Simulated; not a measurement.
The numbers below are computed, except where a source is named.
Ba2+, 54 electrons, occupied as [Xe]. Code: a radial shooting solver on a logarithmic mesh with Libxc functionals. Model: non-relativistic Kohn-Sham, Wu-Cohen GGA, spin-unpolarised, spherical densities, point nucleus; relativity is left out, which matters for an element this heavy.

Unscreened Slater integrals over Kohn-Sham orbitals (hartree).

| integral | value |
|---|---|
| F0(5p,5p) | 0.47102 |
| F2(5p,5p) | 0.25497 |
| F0(5p,5s) | 0.49715 |
| G1(5p,5s) | 0.33962 |
| F0(5p,4d) | 0.58898 |
| F2(5p,4d) | 0.16467 |
| G1(5p,4d) | 0.046323 |
| G3(5p,4d) | 0.045055 |
| F0(5p,4p) | 0.59493 |
| F2(5p,4p) | 0.15089 |
| G0(5p,4p) | 0.029261 |
| G2(5p,4p) | 0.037916 |
| F0(5s,5s) | 0.52941 |
| F0(5s,4d) | 0.65063 |
| G2(5s,4d) | 0.065084 |
| F0(5s,4p) | 0.65835 |
| G1(5s,4p) | 0.047052 |
| F0(4d,4d) | 1.1321 |
| F2(4d,4d) | 0.57674 |
| F4(4d,4d) | 0.38524 |
| F0(4d,4p) | 1.1791 |
| F2(4d,4p) | 0.60639 |
| G1(4d,4p) | 0.77094 |
| G3(4d,4p) | 0.48202 |
| F0(4p,4p) | 1.2333 |
| F2(4p,4p) | 0.64885 |

Time and hardware: the calculation behind this took 0.09 s (wall time) on one thread (processor not recorded).
